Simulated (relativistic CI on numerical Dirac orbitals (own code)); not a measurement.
**Slater and spin-orbit integrals, Ac²⁷⁺**

Method of calculation: Dirac-Coulomb-Breit CI, KLI orbitals optimised for each configuration, a model potential for QED, unscaled Slater integrals (own radial code, finite nucleus).

Slater integrals F^k, G^k are unscaled and averaged over j, outside the closed core [Kr] 4d10; ζ comes from projecting the Hamiltonian with its Breit term on Σ l·s of the shell.

- 4f14.5s.5p: G^1(5s,5p) = 192210, ζ(5p) = 306240 cm⁻¹; <r>(5s) = 0.6549, <r^2>(5s) = 0.4777, <r>(5p) = 0.7051, <r^2>(5p) = 0.5558 (bohr units).
- 4f14.5s.5d: G^2(5s,5d) = 130580, ζ(5d) = 33761 cm⁻¹; <r>(5s) = 0.6548, <r^2>(5s) = 0.4776, <r>(5d) = 0.7664, <r^2>(5d) = 0.6597 (bohr units).
- 4f13.5s2.5p: ζ(4f) = 20701, F^2(4f,5p) = 114450, G^2(4f,5p) = 35919, G^4(4f,5p) = 33463, ζ(5p) = 312190 cm⁻¹; <r>(4f) = 0.3607, <r^2>(4f) = 0.1508, <r>(5p) = 0.7018, <r^2>(5p) = 0.5506 (bohr units).

Averages of the first 10 configurations, taken without configuration mixing, which lowers the lowest level and can move excited configurations by several eV; other configurations of the list can lie among them:

```csv
Configuration,Parity,States,Average energy above the lowest level (eV)
4f14.5s2,even,1,1.1
4f14.5s.5p,odd,12,96.5
4f14.5s.5d,even,20,220.3
4f13.5s2.5p,even,84,206.9
4f14.5s.5f,odd,28,342.9
4f14.5p.5d,odd,60,319.6
4f14.5s.5g,even,36,446.0
4f13.5s2.5d,odd,140,333.7
4f14.5p2,even,15,198.6
4f13.5p3,even,280,411.3
```

Run time: the run behind this needed 3.1 s (wall time) on one thread of Arm Neoverse V2. The host was shared with other jobs, which can slow a run.
